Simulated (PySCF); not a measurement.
PySCF was given this input:
```python
from pyscf import gto, scf, mcscf
import numpy

mol = gto.Mole()
mol.atom = '''
    O    -1.271535    0.423255   -0.005644
    S    -0.014197   -0.373744    0.018905
    O     1.299930    0.324234   -0.032166
'''
mol.basis = 'def2-svp'
mol.charge = 0
mol.spin = 2
mol.verbose = 4
mol.build()

mf = scf.ROHF(mol)
mf.kernel()
mc = mcscf.CASSCF(mf, 4, 4)
mc.fix_spin_(ss=2.0)
mc.kernel()
occ = numpy.linalg.eigvalsh(mc.fcisolver.make_rdm1(mc.ci, mc.ncas, mc.nelecas))[::-1]
ss = mc.fcisolver.spin_square(mc.ci, mc.ncas, mc.nelecas)[0]
print('natural occupations', occ.round(4), ' <S^2>', round(ss, 4))
```

Question: What number of basis functions does PySCF with CASSCF(4,4)/def2-SVP give?

Answer: 46

Question: Give the nuclear repulsion energy at the level CASSCF(4,4)/def2-SVP.

Answer: 104.1485 Eh

Question: What SCF-reference Mulliken (on the basis functions themselves) charges in atom order does CASSCF(4,4)/def2-SVP give?

Answer: O1 -0.49, S2 0.98, O3 -0.49

Question: Predict the SCF-reference dipole moment from CASSCF(4,4)/def2-SVP.

Answer: 2.30 D

Question: What total energy does CASSCF(4,4)/def2-SVP give?

Answer: -546.856776 Ha

These values belong to the state on which the SCF converged, which isn't shown to be the lowest.
